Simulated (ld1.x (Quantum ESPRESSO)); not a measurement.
**Sc (Z = 21): ultrasoft pseudisation with PBE, scalar-relativistic reference atom.**

The input file (ld1.x (Quantum ESPRESSO) 7.5):

```
&input
   title='Sc', zed=21., rel=1, dft='PBE', iswitch=3,
   config='[Ar] 3d1 4s0 4p0',
   nld=3, rlderiv=3.80, eminld=-3.0, emaxld=5.0, deld=0.02
 /
 &inputp
   pseudotype=3, tm=.true., lloc=-2, rcloc=3.10,
   nlcc=.true.,
   which_augfun='PSQ', rmatch_augfun_nc=.true.,
   file_pseudopw='Sc.UPF', file_wfcaegen='ae.wfc', file_wfcncgen='nc.wfc', file_beta='beta', file_chi='chi', file_wfcusgen='us.wfc'
 /
6
4S  1  0   0.00   0.00  2.15  2.65  0.0
4S  1  0   0.00  -0.85  2.15  2.65  0.0
4P  2  1   0.00   0.00  2.65  3.50  0.0
4P  2  1   0.00  -0.45  2.65  3.50  0.0
3D  3  2   1.00   0.00  1.30  1.55  0.0
3D  3  2   0.00   1.25  1.30  1.55  0.0
 &test
   configts(1)='3d1 4s0 4p0'
 /
```

Command:

```bash
ld1.x < Sc.in > Sc.out
```

Output (shortened: banner, matrices, multipoles, cross overlaps and the repeated all-electron block are left out):

```
Program LD1 v.7.5
     --------------------------- All-electron run ----------------------------

     Sc
     scalar relativistic calculation

     atomic number is 21.00
     dft =PBE   lsd =0 sic =0 latt =0  beta=0.20 tr2=1.0E-14
     Exchange-correlation= PBE
                           (   1   4   3   4   0   0   0)
     mesh =1173 r(mesh) = 100.03074 a.u. xmin = -7.00 dx = 0.01250
     1 Ry =  13.60569312 eV, c = 137.03599908

     n l     nl                  e(Ry)          e(Ha)          e(eV)
     1 0     1S 1( 2.00)      -324.3499      -162.1750     -4413.0055
     2 0     2S 1( 2.00)       -35.9993       -17.9996      -489.7949
     2 1     2P 1( 6.00)       -29.6750       -14.8375      -403.7489
     3 0     3S 1( 2.00)        -5.1744        -2.5872       -70.4019
     3 1     3P 1( 6.00)        -3.5979        -1.7989       -48.9515
     3 2     3D 1( 1.00)        -1.3165        -0.6583       -17.9120
     4 0     4S 1( 0.00)        -1.1679        -0.5839       -15.8898
     4 1     4P 1( 0.00)        -0.8636        -0.4318       -11.7501

     final scf error:  7.6E-15 reached in  21 iterations

     Etot =   -1526.669560 Ry,    -763.334780 Ha,  -20771.397535 eV

     Ekin =    1538.318665 Ry,     769.159333 Ha,   20929.891683 eV
     Encl =   -3605.262111 Ry,   -1802.631056 Ha,  -49052.089915 eV
     Eh   =     617.388729 Ry,     308.694364 Ha,    8400.001581 eV
     Exc  =     -77.114843 Ry,     -38.557421 Ha,   -1049.200884 eV

     normalization and overlap integrals

     s(1S/1S) =  1.000000  <r> =   0.0730  <r2> =    0.0072  r(max) =   0.0476
     s(2S/2S) =  1.000000  <r> =   0.3435  <r2> =    0.1396  r(max) =   0.2845
     s(2P/2P) =  1.000000  <r> =   0.3076  <r2> =    0.1169  r(max) =   0.2329
     s(3S/3S) =  1.000000  <r> =   1.0734  <r2> =    1.3282  r(max) =   0.9213
     s(3P/3P) =  1.000000  <r> =   1.1628  <r2> =    1.5897  r(max) =   0.9685
     s(3D/3D) =  1.000000  <r> =   1.5730  <r2> =    3.1451  r(max) =   1.0838
     s(4S/4S) =  1.000000  <r> =   3.0725  <r2> =   10.6484  r(max) =   2.7332
     s(4P/4P) =  1.000000  <r> =   3.6053  <r2> =   14.7114  r(max) =   3.2155

     ------------------------ End of All-electron run ------------------------

     --------------------- Generating US pseudopotential ---------------------

      Generating local potential from pseudized AE potential:
      Matching radius rcloc =   3.1000
      Enforcing V''(0)=0 (lloc=-2)

      Local pseudo, rcloc= 3.097 Estimated cut-off energy=     3.01 Ry

      Computing core charge for nlcc:

       r > 2.35 : true rho core
       r < 2.35 : rho core = a sin(br)/r    a=   0.50  b=   1.18

      Integrated core pseudo-charge :   1.20
      Wfc-us  4S rcutus= 2.666  Estimated cut-off energy=     6.17 Ry
      Wfc-us  4S rcutus= 2.666  Estimated cut-off energy=     6.61 Ry
      Wfc-us  4P rcutus= 3.510  Estimated cut-off energy=     6.22 Ry
      Wfc-us  4P rcutus= 3.510  Estimated cut-off energy=     7.15 Ry
      Wfc-us  3D rcutus= 1.538  Estimated cut-off energy=    47.93 Ry
      Wfc-us  3D rcutus= 1.538  Estimated cut-off energy=    74.16 Ry

     Q pseudized with Bessel functions
     Expected ecutrho=     279.9600 due to l1=  2   l2=  2

     ------------------- End of pseudopotential generation -------------------

     Computing logarithmic derivative in   3.80664
     Computing logarithmic derivative in   3.80664
     Computing the partial wave expansion
     R is outside the sphere for l=    0 j= 0.00
     R is outside the sphere for l=    0 j= 0.00
     R is outside the sphere for l=    1 j= 0.00
     R is outside the sphere for l=    1 j= 0.00
     R is outside the sphere for l=    2 j= 0.00
     R is outside the sphere for l=    2 j= 0.00

     ---------------------- Testing the pseudopotential ----------------------

     Sc
     scalar relativistic calculation

     atomic number is 21.00   valence charge is  3.00
     dft =PBE   lsd =0 sic =0 latt =0  beta=0.20 tr2=1.0E-14
     mesh =1173 r(mesh) = 100.03074 xmin = -7.00 dx = 0.01250

     n l     nl             e AE (Ry)        e PS (Ry)    De AE-PS (Ry)
     3 2     3D   1( 1.00)       -1.31651       -1.31651        0.00000
     1 0     4S   1( 0.00)       -1.16788       -1.16788        0.00000
     2 1     4P   1( 0.00)       -0.86361       -0.86361        0.00000

     eps = 1.3E-17  iter =  3

     Etot =   -1526.669560 Ry,    -763.334780 Ha,  -20771.397535 eV
     Etotps =    -2.443422 Ry,      -1.221711 Ha,     -33.244445 eV

     Ekin =       3.953858 Ry,       1.976929 Ha,      53.794976 eV
     Encl =      -2.794034 Ry,      -1.397017 Ha,     -38.014764 eV
     Ehrt =       0.606123 Ry,       0.303061 Ha,       8.246717 eV
     Ecxc =      -1.353162 Ry,      -0.676581 Ha,     -18.410705 eV
     (Ecc =      -0.598050 Ry,      -0.299025 Ha,      -8.136887 eV)
     Epseu=      -2.856206 Ry,      -1.428103 Ha,     -38.860668 eV

     ---------------------- End of pseudopotential test ----------------------
```

Generation and configuration tests took about 1.1 s on one core of a shared server CPU.

Transferability test of the new file with ld1.x, input:

```
&input
   title='Sc', zed=21., rel=1, dft='PBE', iswitch=2,
   config='[Ar] 3d1 4s0 4p0'
 /
 &test
   file_pseudo='Sc.UPF', nconf=8,
   configts(1)='3d1 4s0 4p0',
   configts(2)='3d1 4s2 4p0',
   configts(3)='3d1 4s1 4p0',
   configts(4)='3d1 4s1.5 4p0',
   configts(5)='3d1 4s0 4p2',
   configts(6)='3d1 4s1 4p1',
   configts(7)='3d1 4s0 4p1',
   configts(8)='3d0 4s2 4p1'
 /
```

```bash
ld1.x < Sc.test.in > Sc.test.out
```

Pseudopotential blocks of its output, shortened (energy terms left out):

```
     ---------------------- Testing the pseudopotential ----------------------

     n l     nl             e AE (Ry)        e PS (Ry)    De AE-PS (Ry)
     3 2     3D   1( 1.00)       -1.31651       -1.31651        0.00000
     1 0     4S   1( 0.00)       -1.16788       -1.16788        0.00000
     2 1     4P   1( 0.00)       -0.86361       -0.86361        0.00000

     eps = 1.3E-17  iter =  3

     Etot =   -1526.669560 Ry,    -763.334780 Ha,  -20771.397535 eV
     Etotps =    -2.443422 Ry,      -1.221711 Ha,     -33.244445 eV

     ---------------------- End of pseudopotential test ----------------------
```

The test run then stopped with an error in chargeps: “negative rho”.
